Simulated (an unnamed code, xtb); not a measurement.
Breaking the Sn1–H2 bond in HISn (SMILES [SnH][I]) (multiplicity 1 held, fragments rigid). Energies count from the point at 1.783 Å.
Geometry at that point (charge 0, multiplicity 1):
```xyz
3

Sn     0.452     0.915     0.965
H      0.730     2.177    -0.263
I     -0.441    -0.904    -0.906
```

```csv
level,energy at R = 5.706 Å (kJ/mol),cost
GFN2-xTB,384.7,-
R-HF/def2-TZVPP,557.5,-
U-HF/def2-TZVPP,182.6,-
R-PBE/def2-TZVPP,354.0,×1
U-PBE/def2-TZVPP,259.4,-
R-r2SCAN/def2-TZVPP,386.6,×2
U-r2SCAN/def2-TZVPP,261.5,-
R-B3LYP/def2-TZVPP,392.5,×1
U-B3LYP/def2-TZVPP,266.8,-
R-wB97X-V/def2-TZVPP,527.3,×2
U-wB97X-V/def2-TZVPP,272.0,-
R-MP2/def2-TZVPP,372.7,-
U-MP2/def2-TZVPP,250.3,-
R-SCS-MP2/def2-TZVPP,340.9,-
U-SCS-MP2/def2-TZVPP,261.8,-
R-CCSD/def2-TZVPP,302.7,-
U-CCSD/def2-TZVPP,263.1,-
R-CCSD(T)/def2-TZVPP,184.0,×4
U-CCSD(T)/def2-TZVPP,264.1,-
"CASSCF(2,2)/def2-TZVPP",234.5,-
"SC-NEVPT2 on CASSCF(2,2)/def2-TZVPP",248.9,-
"FIC-NEVPT4(SD) on CASSCF(2,2)/def2-TZVPP",261.1,-
"FIC-MRCISD on CASSCF(2,2)/def2-TZVPP",261.8,-
"FIC-MRCISD+Q on CASSCF(2,2)/def2-TZVPP",265.2,-
```

The rows run from 182.6 (U-HF/def2-TZVPP) to 557.5 kJ/mol (R-HF/def2-TZVPP). In def2-TZVPP the value moves U-HF 182.6, U-MP2 250.3, U-CCSD 263.1, U-CCSD(T) 264.1, a shift of 81.5 from U-HF to U-CCSD(T). The 4 U-functionals in def2-TZVPP without D3 or D4 span 12.5, from U-PBE to U-wB97X-V. At this long bond R-CCSD (302.7) ends too high and R-CCSD(T) (184.0) far too low, beside 264.1 from U-CCSD(T) and 265.2 from FIC-MRCISD+Q: this is a failure of coupled cluster on a closed-shell reference, and neither value is the bond's true energy.

R- and RO- levels are restricted; in cc, def2 and unpolarised 6-31G sets they are followed outwards from rest. U- levels take the lowest unrestricted solution at each point, which mixes spins at long bonds. Active spaces are followed from a long bond inwards. Levels need not reach the same state.

Cores are frozen in the correlated methods. Filled d and f shells under p-block atoms count as core.

Doubts at one or more of the structures used: a restricted determinant that unrestricted orbitals would lower (R-HF/def2-TZVPP, R-PBE/def2-TZVPP, R-r2SCAN/def2-TZVPP, R-B3LYP/def2-TZVPP, R-wB97X-V/def2-TZVPP, R-MP2/def2-TZVPP, R-SCS-MP2/def2-TZVPP, R-CCSD/def2-TZVPP, R-CCSD(T)/def2-TZVPP); a spin-contaminated determinant (U-HF/def2-TZVPP, U-PBE/def2-TZVPP, U-r2SCAN/def2-TZVPP, U-B3LYP/def2-TZVPP, U-wB97X-V/def2-TZVPP, U-MP2/def2-TZVPP, U-SCS-MP2/def2-TZVPP, U-CCSD/def2-TZVPP, U-CCSD(T)/def2-TZVPP); other coupled-cluster roots lie near (R-CCSD/def2-TZVPP, R-CCSD(T)/def2-TZVPP); T1 above 0.05 (R-CCSD/def2-TZVPP, R-CCSD(T)/def2-TZVPP).

Codes used: the unnamed code with Gaussian orbitals; xtb for the GFN methods. Values without a source in brackets are computed. In def2 rows elements past Kr take small-core potentials, without spin–orbit coupling. The GFN methods have no spin term and hold the electronic entropy of 300 K.

Costs are rough ratios of core time to R-PBE/def2-TZVPP (about 3 s over the structures, on one shared machine); a dash marks a level with no comparable run of its own.
